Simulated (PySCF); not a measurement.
Identify the unknown among the candidates.

All candidates are C4H8O2S.

* Rotational structure: rotational constants A, B, C: 3.183, 2.250, 1.831 GHz [GFN2-xTB]
* 1H NMR: chemical shifts (computed TMS as zero) by class: 4.13 (1 H), 3.77 (1 H), 3.68 (1 H), 2.06 (1 H), 1.48 (3 H), 1.43 (1 H) ppm [GIAO PBE0/pcSseg-1]
* Polarisability: 71.2 au [PBE0/def2-SVPD]
* Triplet: lowest triplet excitation (Tamm–Dancoff): 7.13 eV [TDA PBE0/def2-SVPD]
* Dipole: 5.12 D [PBE0/def2-SVPD]
* NMR, other nuclei: isotropic shieldings of nuclei other than C and H, by class: 66 (1 O), 132 (1 O), 187 (1 S) ppm [GIAO PBE0/pcSseg-1]
* UV, strongest line: among the 6 lowest singlet transitions: S3 at 7.94 eV (156 nm, f = 0.034) [TDDFT PBE0/def2-SVPD]
* 13C NMR: chemical shifts (computed TMS as zero) by class: 80.6 (1 C), 68.7 (1 C), 18.4 (1 C), 15.5 (1 C) ppm [GIAO PBE0/pcSseg-1]

Electronic properties: PySCF, gas phase, density fitting. Levels stand in brackets. Geometry: GFN2-xTB, one conformer, isolated molecule. NMR values are class means; diastereotopic atoms form classes of their own.

Problem. Which candidate is it?
A. `O=S1(=O)CCCC1`
B. `C[C@@H]1CCS1(=O)=O`
C. `CO/C=C/[S@](C)=O`

Solution. B. It is `C[C@@H]1CCS1(=O)=O`. Numbering: `[CH3:1][C@@H:2]1[CH2:3][CH2:4][S:5]1(=[O:6])=[O:7]`. 4 carbons fall into 4 classes; from least to most shielded: ring sp3 carbon bound to sulfur [C2] (80.6 ppm), ring sp3 carbon bound to sulfur [C4] (68.7 ppm), four-membered-ring carbon [C3] (18.4 ppm), methyl carbon [C1] (15.5 ppm). Hydrogen classes from least to most shielded: 1 H on an sp3 carbon bound to sulfur, C2 (4.13 ppm), 1 H on an sp3 carbon bound to sulfur, C4 (3.77 ppm), 1 H on an sp3 carbon bound to sulfur, C4 (3.68 ppm), 1 H on a four-membered-ring carbon, C3 (2.06 ppm), 3 H on a methyl carbon, C1 (1.48 ppm), 1 H on a four-membered-ring carbon, C3 (1.43 ppm). The other shieldings belong to: 66 ppm, sulfonyl oxygen [O7]; 132 ppm, sulfonyl oxygen [O6]; 187 ppm, sulfonyl sulfur [S5]. The optimised geometry has point group C1 and is an asymmetric top.

The others, at the same levels:
- `O=S1(=O)CCCC1` fails: it has 2 carbon classes against 4; its computed 13C shifts are 59.0 (2 C), 27.1 (2 C) ppm, 1H shifts are 2.78 (4 H), 2.00 (4 H) ppm and rotational constant A is 3.772 GHz (against 3.183 GHz).
- `CO/C=C/[S@](C)=O` fails: its computed 13C shifts are 160.1 (1 C), 113.3 (1 C), 57.2 (1 C), 52.6 (1 C) ppm, 1H shifts are 7.19 (1 H), 4.88 (1 H), 3.78 (3 H), 2.28 (3 H) ppm and rotational constant A is 5.006 GHz (against 3.183 GHz).

Each candidate is one conformer, not necessarily the lowest. The conformers computed, where there is a choice (atom-mapped SMILES and torsion angles):
- `[CH3:1][O:2]/[CH:3]=[CH:4]/[S@:5]([CH3:6])=[O:7]`: C1–O2–C3–C4 -1°, C3–C4–S5–C6 108°

The conformers of `O=S1(=O)CCCC1` aren't listed.

Wall times with 15 atoms in the input: PBE0/pcSseg-1 NMR shielding (3 runs), 14 to 74 s each; TDDFT PBE0/def2-SVPD (2 runs), 39 s to 1.8 min each. They ran on one thread of AMD EPYC 9R14 (where recorded). Each time covers all that its run computed. Some hosts were shared with other jobs, which can slow a run.
